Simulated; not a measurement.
## Worked example: a bond strength in C2H4O2Si (SMILES C=C1O[SiH2]O1)

C2H4O2Si has 9 atoms, charge 0, and is taken as a singlet. As SMILES, `C=C1O[SiH2]O1`. Geometry: optimised at r2SCAN/def2-SVP.

```jsonl
{"atom": "C", "x (Å)": "0.5321", "y (Å)": "1.3711", "z (Å)": "-1.1400"}
{"atom": "C", "x (Å)": "0.1584", "y (Å)": "0.3861", "z (Å)": "-0.3255"}
{"atom": "O", "x (Å)": "-0.5872", "y (Å)": "0.4829", "z (Å)": "0.8391"}
{"atom": "Si", "x (Å)": "-0.4469", "y (Å)": "-1.2087", "z (Å)": "0.9933"}
{"atom": "O", "x (Å)": "0.4267", "y (Å)": "-0.9680", "z (Å)": "-0.4501"}
{"atom": "H", "x (Å)": "0.2435", "y (Å)": "2.3957", "z (Å)": "-0.9095"}
{"atom": "H", "x (Å)": "1.1216", "y (Å)": "1.1393", "z (Å)": "-2.0260"}
{"atom": "H", "x (Å)": "-1.7131", "y (Å)": "-1.9673", "z (Å)": "0.8513"}
{"atom": "H", "x (Å)": "0.3534", "y (Å)": "-1.6774", "z (Å)": "2.1503"}
```

Wanted: the dissociation energy of the H6–C1 bond into doublet H and doublet C2H3O2Si (shapes relaxed at r2SCAN/def2-SVP, no zero-point term). 1 Eh = 2625.50 kJ/mol = 27.2114 eV. Totals in Eh; open shells run unrestricted unless said.

```tsv
level	program	C2H4O2Si	doublet H	doublet C2H3O2Si
HF/def2-SVP	unnamed code	-516.468869	-0.499278	-515.815845
r2SCAN/def2-SVP	unnamed code	-518.158956	-0.499209	-517.470981
B3LYP/def2-SVP	unnamed code	-518.325410	-0.501259	-517.630983
```

Work out the dissociation energy at each level.


1. HF/def2-SVP: (-0.499278) + (-515.815845) − (-516.468869) = 0.153746 Eh = 403.7 kJ/mol = 4.18 eV.
2. r2SCAN/def2-SVP: (-0.499209) + (-517.470981) − (-518.158956) = 0.188766 Eh = 495.6 kJ/mol = 5.14 eV.
3. B3LYP/def2-SVP: (-0.501259) + (-517.630983) − (-518.325410) = 0.193168 Eh = 507.2 kJ/mol = 5.26 eV.

The levels span 404 to 507 kJ/mol; no measured value is set beside them. C2H3O2Si is spin-contaminated at HF/def2-SVP (⟨S²⟩ = 0.92). Hartree–Fock lacks the correlation of the bonding electrons, so it comes out low. A bond enthalpy at 298 K also holds the loss of zero-point energy and thermal terms.

Cost: 9 timed runs behind this took 0.04 to 7.8 s of wall time each (median 2.3 s), on one thread of Intel Xeon Platinum 8259CL (Skylake/Cascade Lake). Launch command of the longest: `dft run in.yaml --threads 1 --pin off --max-ram 3480MiB --events-out events.jsonl --progress --plain --runs-dir runs`. The hosts were shared, so the times are rough. The program was a development build.
